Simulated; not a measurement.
Calculated with an electronic-structure code (gas phase, PBE0-D4/def2-TZVP geometries, no zero-point term in ΔE). CCSD(T)/CBS is the MP2 limit (def2-TZVPP, def2-QZVPP) plus CCSD(T) − MP2 in def2-TZVPP, frozen cores. Functionals use def2-TZVPP. B3LYP here is the variant with VWN-RPA as its local correlation; programs differ in this. def2 core potentials past Kr. For I, Te outer-core shells are correlated without core-valence functions, which leaves a few kJ/mol of doubt a bond. One conformer a species, not always the lowest.

Consider the formal exchange of groups at a Te–C bond: `C=C(N)[TeH]` + `C[CH2][AlH][I]` → `C[CH2][AlH][TeH]` + `C=C(N)I`.

```tsv
level	ΔE (kcal/mol)
r2SCAN	10.9
PBE0	10.7
B3LYP	11.2
CCSD/CBS(def2)	11.8
```

(1) What does CCSD(T)/CBS give? (Estimate.)

Largest T1 diagnostic among the species: 0.012.

Results:

(1) The calculation gave: +11.4 kcal/mol. The listed levels differ from it by -0.5, -0.7, -0.2, 0.4 kcal/mol.

In def2-TZVPP, CCSD(T) changes the Hartree–Fock value by −2.4 kcal/mol (the triples alone add −0.4 kcal/mol) and MP2 changes it by −2.1 kcal/mol. From PBE to PBE0 (25 % exact exchange), in def2-TZVPP and without D4, ΔE moves by +0.8 kcal/mol.

CCSD(T)/CBS has its own doubt, a few kJ/mol and more with outer-core shells, so smaller differences from it don't rank the levels.

Wall times of runs on species here (8 to 11 atoms): PBE0-D4/def2-TZVPP single point (4 runs), 1.7 to 3.2 s each; CCSD(T)/def2-TZVPP single point (4 runs), 79 s to 3 min each. They ran on 2 to 4 threads of Arm Neoverse V1 or Arm Neoverse V2. The hosts were shared, so the times are rough. The program was a development build.
